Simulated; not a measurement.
Reaction (ligand exchange at a Ga–O bond): `C[Si](C)(C)[O][Ga]([Cl])[Cl]` + `O=C/C=C\O` → `[Cl][Ga-]1([Cl])[O]C=CC=[O+]1` + `C[Si](C)(C)O`

Computed with an electronic-structure code on PBE0-D4/def2-TZVP structures; ΔE is electronic, products minus reactants. CBS: MP2 limit from def2 TZ/QZ plus the TZ coupled-cluster correction, frozen cores. DFT in def2-TZVPP. For Ga outer-core shells are correlated without core-valence functions, which leaves a few kJ/mol of doubt a bond. Scalar relativity is left out up to krypton. Each species was taken in one conformer, which may not be the lowest.

```json
{"level": "LDA (SPW92)", "ΔE (eV)": "-0.80"}
{"level": "BLYP-D4", "ΔE (eV)": "-0.80"}
{"level": "B97M-V", "ΔE (eV)": "-0.96"}
{"level": "CAM-B3LYP-D4", "ΔE (eV)": "-0.94"}
{"level": "PBE0", "ΔE (eV)": "-0.90"}
{"level": "BHLYP", "ΔE (eV)": "-1.03"}
{"level": "RPA@PBE/def2-TZVPP", "ΔE (eV)": "-0.94"}
{"level": "HF/def2-QZVPP", "ΔE (eV)": "-1.19"}
```

Task: What does CCSD(T)/CBS give? (Best estimate.)

Result: the program gave: -0.92 eV. The listed levels differ from it by 0.12, 0.12, -0.04, -0.02, 0.02, -0.11, -0.02, -0.27 eV.

Largest T1 diagnostic among the species: 0.018.

At CCSD(T), def2-SVP lies +0.06 eV from the extrapolated value and def2-TZVPP −0.02 eV. From PBE to PBE0 (25 % exact exchange), in def2-TZVPP and without D4, ΔE moves by −0.14 eV.

CCSD(T)/CBS has its own doubt, a few kJ/mol and more with outer-core shells, so smaller differences from it don't rank the levels.

Wall times of runs on species here (9 to 17 atoms): PBE0-D4/def2-TZVPP single point (4 runs), 2.3 to 9 s each on 2 to 4 threads, plus one NVIDIA H100 GPU for 2 of the runs; PBE0-D4/def2-TZVP vibrational analysis (3 runs), 84 s to 3 min each on 2 to 3 threads, plus one NVIDIA H100 GPU for 2 of the runs. The processor was AMD EPYC 7R13 (where recorded). Some hosts and some GPUs were shared, and the program was a development build.
